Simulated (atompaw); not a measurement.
## Varying the PAW (atompaw) potential for Pu (Z = 94)

Base potential:

```
Element                 : Pu (Z = 94)
Generator               : atompaw 4.2.0.5
Type                    : PAW
Functional              : PBE
Relativity              : scalar-relativistic
Frozen core             : [Xe] 4f14 5d10
Valence charge          : 16
Reference configuration : 5f6 6s2 6p6 6d0 7s2 7p0
Partial waves           : 6s (bound): rc 1.70 bohr; 7s (bound): rc 2.80 bohr; 6p (bound): rc 2.50 bohr; 7p (bound, empty): rc 3.00 bohr; 6d (bound, empty): rc 3.00 bohr; 6d channel at 0.5 Ry: rc 3.00 bohr; 5f (bound): rc 3.00 bohr; 5f channel at 0.2 Ry: rc 1.75 bohr
Local potential         : bessel scheme, radius 2.80 bohr
Core correction         : smooth core density matched at 2.95 bohr
Augmentation charge     : besselshape compensation charge, radius 2.35 bohr; PAW radius 3.00 bohr; waves and projectors: custom polynom gramschmidtortho
```

All-electron outer shells of the reference configuration (PBE, scalar-relativistic, ld1.x):

```json
{"shell": "5p", "level (eV)": "-223.00", "outermost node (bohr)": "0.39", "outermost maximum (bohr)": "0.67"}
{"shell": "5d", "level (eV)": "-105.97", "outermost node (bohr)": "0.41", "outermost maximum (bohr)": "0.76"}
{"shell": "6s", "level (eV)": "-49.01", "outermost node (bohr)": "0.75", "outermost maximum (bohr)": "1.29"}
{"shell": "6p", "level (eV)": "-22.38", "outermost node (bohr)": "0.85", "outermost maximum (bohr)": "1.56"}
{"shell": "7s", "level (eV)": "-3.85", "outermost node (bohr)": "1.69", "outermost maximum (bohr)": "3.47"}
{"shell": "5f", "level (eV)": "-1.97", "outermost node (bohr)": "0.42", "outermost maximum (bohr)": "0.99"}
{"shell": "6d", "level (eV)": "-1.32", "outermost node (bohr)": "1.03", "outermost maximum (bohr)": "2.48"}
{"shell": "7p", "level (eV)": "-0.96", "outermost node (bohr)": "2.19", "outermost maximum (bohr)": "5.18"}
```

Cutoffs, loose and tight: the cutoffs (Ry, on a coarse ladder) from which the occupation-weighted sum of valence levels, in a spherical-Bessel basis at the reference potential, stays within 10 and 1 mRy of its value at 400 Ry. They see the waves, projectors and local potential, not the compensation charge or the core. A dash means not determined.

```tsv
change	outcome	cutoff, loose	cutoff, tight	bound ghosts
base	generated	21 Ry	35 Ry	none
all radii scaled by about 0.76 (s 1.28, p 1.90, d 2.28, f 2.28 bohr); local potential bessel scheme, radius 2.12 bohr; augmentation besselshape compensation charge, radius 1.78 bohr; PAW radius 2.28 bohr; waves and projectors: custom polynom gramschmidtortho; core correction smooth core density matched at 2.24 bohr	failed: atompaw: The overlap operator has at least one negative eigenvalue!	–	–	–
all radii scaled by about 0.83 (s 1.40, p 2.06, d 2.48, f 2.48 bohr); local potential bessel scheme, radius 2.30 bohr; augmentation besselshape compensation charge, radius 1.94 bohr; PAW radius 2.48 bohr; waves and projectors: custom polynom gramschmidtortho; core correction smooth core density matched at 2.44 bohr	failed: atompaw: The overlap operator has at least one negative eigenvalue!	–	–	–
all radii scaled by about 0.87 (s 1.48, p 2.18, d 2.62, f 2.62 bohr); local potential bessel scheme, radius 2.44 bohr; augmentation besselshape compensation charge, radius 2.04 bohr; PAW radius 2.62 bohr; waves and projectors: custom polynom gramschmidtortho; core correction smooth core density matched at 2.58 bohr	failed: atompaw: The overlap operator has at least one negative eigenvalue!	–	–	–
all radii scaled by about 0.95 (s 1.60, p 2.36, d 2.84, f 2.84 bohr); local potential bessel scheme, radius 2.64 bohr; augmentation besselshape compensation charge, radius 2.22 bohr; PAW radius 2.84 bohr; waves and projectors: custom polynom gramschmidtortho; core correction smooth core density matched at 2.78 bohr	failed: atompaw: The overlap operator has at least one negative eigenvalue!	–	–	–
all radii scaled by about 1.06 (s 1.80, p 2.64, d 3.18, f 3.18 bohr); local potential bessel scheme, radius 2.96 bohr; augmentation besselshape compensation charge, radius 2.48 bohr; PAW radius 3.18 bohr; waves and projectors: custom polynom gramschmidtortho; core correction smooth core density matched at 3.12 bohr	generated	18 Ry	30 Ry	none
all radii scaled by about 1.11 (s 1.88, p 2.78, d 3.34, f 3.34 bohr); local potential bessel scheme, radius 3.10 bohr; augmentation besselshape compensation charge, radius 2.60 bohr; PAW radius 3.34 bohr; waves and projectors: custom polynom gramschmidtortho; core correction smooth core density matched at 3.28 bohr	generated	15 Ry	21 Ry	none
all radii scaled by about 1.17 (s 1.98, p 2.92, d 3.50, f 3.50 bohr); local potential bessel scheme, radius 3.26 bohr; augmentation besselshape compensation charge, radius 2.74 bohr; PAW radius 3.50 bohr; waves and projectors: custom polynom gramschmidtortho; core correction smooth core density matched at 3.44 bohr	generated	12 Ry	18 Ry	none
all radii scaled by about 1.23 (s 2.08, p 3.08, d 3.68, f 3.68 bohr); local potential bessel scheme, radius 3.44 bohr; augmentation besselshape compensation charge, radius 2.88 bohr; PAW radius 3.68 bohr; waves and projectors: custom polynom gramschmidtortho; core correction smooth core density matched at 3.62 bohr	generated	12 Ry	18 Ry	none
all radii scaled by about 1.28 (s 2.18, p 3.20, d 3.84, f 3.84 bohr); local potential bessel scheme, radius 3.60 bohr; augmentation besselshape compensation charge, radius 3.02 bohr; PAW radius 3.84 bohr; waves and projectors: custom polynom gramschmidtortho; core correction smooth core density matched at 3.78 bohr	generated	10 Ry	18 Ry	none
```

Reading the sweep of the scale of all radii (base = 1) (base included, trends over the rows without a ghost): The loose cutoff falls from 21 Ry at 1 to 10 Ry at 1.28. A larger radius leaves more room for a smooth pseudo-wave, so fewer plane waves are needed; a smaller one forces it to follow the all-electron wave where it bends sharply. The generation fails at 0.76, 0.83, 0.87, 0.95.

Run times: 10 timed runs behind this (4 unconverged or failed) lasted 15 to 20 s of wall time each (median 19 s), on one thread (processor not recorded).
